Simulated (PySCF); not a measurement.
Compound: C₃H₆Se.
SMILES with atom numbers: `[SeH:1][CH:2]1[CH2:3][CH2:4]1` (hydrogens: H5 on Se1; H6 on C2; H7, H8 on C3; H9, H10 on C4)

Geometry (PBE0-D3(BJ)/def2-SVP, Å), atoms numbered from 1 in this order:
```xyz
10
C3H6Se angstrom
Se     1.594   -1.284   -0.633
C      0.240   -0.488    0.477
C     -1.136   -0.345   -0.105
C     -0.308    0.872    0.167
H      2.686   -0.405   -0.182
H      0.303   -0.778    1.529
H     -1.985   -0.565    0.549
H     -1.284   -0.636   -1.148
H      0.112    1.404   -0.691
H     -0.575    1.511    1.014
```

Level of theory: PySCF 2.14.0, PBE0-D3(BJ)/def2-SVP geometry optimisation, gas phase.

Take the most abundant isotopes and a rigid rotor. The values belong to one conformer with, in the numbering `[SeH:1][CH:2]1[CH2:3][CH2:4]1`, H–Se1–C2–C3 142°.

Q: Give the principal moments of inertia and the rotational constants in MHz.

A: Ia = 32.67, Ib = 200.49, Ic = 211.68 u·Å²; 505379 MHz·u·Å²/I gives A = 15471, B = 2521, C = 2387 MHz.

Q: What kind of rotor is it?

A: A near-prolate asymmetric top: κ = (2 × 2521 − 15471 − 2387)/(15471 − 2387) = -0.98.

Q: Is it planar, by Δ = Ic − Ia − Ib?

A: Not planar: Δ = Ic − Ia − Ib = -21.48 u·Å². For a rigid frame Δ = −2 Σ m c², so Σ m c² = 10.74 u·Å² lies off the ab plane: 5.63 from hydrogen and 5.11 from heavier atoms. The atom farthest from that plane is 1.67 Å away.

Q: Give the other two planar moments, Paa and Pbb, and the rms extents of the mass along the axes.

A: Paa = Σ m a² = (Ib + Ic − Ia)/2 = 189.75 and Pbb = Σ m b² = (Ia + Ic − Ib)/2 = 21.93 u·Å². With the mass M = 121.96 u, the rms extents √(P/M) along a, b and c are 1.25, 0.42, 0.30 Å.

Q: List the rotational levels J(Ka,Kc) to J = 3 (MHz).

A: Above 0(0,0):
J = 1: 1(0,1) 4908, 1(1,1) 17859, 1(1,0) 17992
J = 2: 2(0,2) 14724, 2(1,2) 27542, 2(1,1) 27942, 2(2,1) 66794, 2(2,0) 66795
J = 3: 3(0,3) 29444, 3(1,3) 42066, 3(1,2) 42865, 3(2,2) 81519, 3(2,1) 81524, 3(3,1) 146606, 3(3,0) 146606
Those of J = 1 are B + C, A + C and A + B.

Q: Which types of transition are allowed, and where do some lines up to J = 4 fall?

A: The dipole components are |μa| = 1.19 D, |μb| = 0.61 D, |μc| = 0.36 D. Intensities carry the squares of the components, which stand as 1.00 : 0.26 : 0.09 (a : b : c). Some lines, for components of 0.1 D or more:

```tsv
type	branch	J(Ka,Kc)	MHz	lower level (cm⁻¹)
b	R	3(0,3) ← 2(1,2)	1902	0.919
a	R	2(0,2) ← 1(0,1)	9815	0.164
c	Q	3(1,3) ← 3(0,3)	12622	0.982
c	Q	1(1,1) ← 1(0,1)	12951	0.164
b	Q	4(1,3) ← 4(0,4)	13696	1.637
a	R	3(2,1) ← 2(2,0)	14729	2.228
a	R	3(1,2) ← 2(1,1)	14924	0.932
c	R	1(1,0) ← 0(0,0)	17992	0.000
a	R	4(3,1) ← 3(3,0)	19635	4.890
c	R	2(1,1) ← 1(0,1)	23034	0.164
c	Q	4(2,3) ← 4(1,3)	38388	2.094
b	Q	2(2,0) ← 2(1,1)	38853	0.932
b	Q	3(2,2) ← 3(1,3)	39452	1.403
b	Q	4(2,3) ← 4(1,4)	39720	2.049
b	R	2(2,1) ← 1(1,0)	48802	0.600
b	R	2(2,0) ← 1(1,1)	48936	0.596
c	R	4(2,2) ← 3(1,2)	58301	1.430
c	R	4(2,3) ← 3(1,3)	59084	1.403
b	R	4(2,2) ← 3(1,3)	59100	1.403
b	Q	4(3,1) ← 4(2,2)	65075	3.375
b	R	3(3,1) ← 2(2,0)	79811	2.228
b	R	3(3,0) ← 2(2,1)	79812	2.228
c	R	4(3,1) ← 3(2,1)	84717	2.719
c	R	4(3,2) ← 3(2,2)	84722	2.719
b	R	4(4,0) ← 3(3,1)	110755	4.890
```

Not checked by PBE0-D3(BJ)/def2-SVP frequencies. These are rigid-rotor constants of the computed structure; measured ground-state constants (B0) also hold zero-point vibration.

Cost: the PBE0-D3(BJ)/def2-SVP geometry optimisation behind this (10 atoms in its input) needed 14 s (wall time) on one thread (processor not recorded).
